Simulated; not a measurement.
Basis-set extrapolation for `BC[SiH](N)Cl` (PBE0-D4/def2-TZVP geometry, frozen core). Multiplicity 1, RHF reference.

|  | def2-TZVPP | def2-QZVPP |
| --- | --- | --- |
| HF | -869.671286 | -869.699238 |
| MP2 correlation | -0.801343 | -0.863634 |
| CCSD(T) correlation | -0.893323 | not run |

Energies in hartree. Use E(X) = E(∞) + A·exp(−7.88·√X) for Hartree–Fock and E(X) = E(∞) + B·X^(−2.97) for correlation, with X = 3 and 4, and add CCSD(T) minus MP2 of the smaller set to the MP2 limit.

Q: What is the CCSD(T) energy at the basis-set limit?

A: HF limit: -869.699238 + (-0.027952) × 0.13774 = -869.70309. MP2 limit: -0.863634 + (-0.062291) × 0.74074 = -0.90978. Higher-order term: -0.893323 − (-0.801343) = -0.09198. Total: -870.70485 hartree, 368.2 kJ/mol below CCSD(T)/def2-TZVPP.

Wall times of runs on this molecule (12 atoms): PBE0-D4/def2-TZVPP single point, 3.2 s; CCSD(T)/def2-TZVPP single point, 2.8 min. They ran on 4 threads of Arm Neoverse V2. The hosts were shared, and the program was a development build.
